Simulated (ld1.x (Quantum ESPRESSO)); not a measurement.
**Building the TM potential for einsteinium (Es) (LDA (PZ), scalar-relativistic).**

* Element: einsteinium (Es)
* Generator: ld1.x (Quantum ESPRESSO) 7.5
* Type: norm-conserving Troullier–Martins (Kleinman–Bylander form)
* Functional: LDA (PZ)
* Relativity: scalar-relativistic
* Frozen core: [Xe] 4f14 5d10
* Valence charge: 21
* Reference configuration: 5f11 6s2 6p6 6d0 7s1.5 7p0 (charge +0.5)
* Partial waves: 6s (bound): rc 1.95 bohr; 6p (bound): rc 2.05 bohr; 5f (bound): rc 1.30 bohr; 6d (bound, empty): rc 2.80 bohr
* Local potential: the d channel
* Core correction: a·sin(br)/r model core inside 0.90 bohr

Occupied shells without a wave of their own: 7s. They enter only through the test configuration that unscreens the potential, and ld1.x also counts them in the model core charge.

Poles of the logarithmic derivatives, all-electron (AE) and pseudo (PS). s: poles at -4.5, 1.6 (AE) and -4.5, 0.7 (PS) Ry. p: poles at -1.9, 3.5 (AE) and -1.9, 3.0 (PS) Ry. d: poles at 0.6 (AE) and 0.6 (PS) Ry. f: poles at -0.5, 3.5 (AE) and -0.5, 3.9 (PS) Ry. Test radius 3.04 bohr.

- Cutoffs needed: 160 Ry and 230 Ry (the cutoffs (Ry, on a coarse ladder) from which the occupation-weighted sum of valence levels, in a spherical-Bessel basis at the reference potential, stays within 10 and 1 mRy of its value at 400 Ry)
- Ghost test: no extra level below or beside the all-electron valence levels (s, p, f, d tested) (spherical-Bessel basis up to 400 Ry, 20 bohr box)
- Configuration tests: 4 of 9 tests not solved or not reliable; not counted: 5f11 6s2 6p6 6d0 7s1.5 7p0 (spin-polarised) (solver errors, printed error -3986 eV); 5f11 6s2 6p6 6d0 7s2 7p0 (solver errors, printed error -3979 eV); 5f11 6s2 6p6 6d0 7s2 7p0 (spin-polarised) (solver errors, printed error -3874 eV); 1 more

The potential misses its own reference levels by up to 1.1 eV, so it is not fit for use. ld1.x takes every shell without a wave as core, so the model core holds the 7s electrons as well and exchange and correlation see them twice. This cancels in the reference configuration, but the file is broken for other ones, and its errors say nothing about a proper core correction.

The run behind this needed 6.5 s of wall time on one thread (processor not recorded).
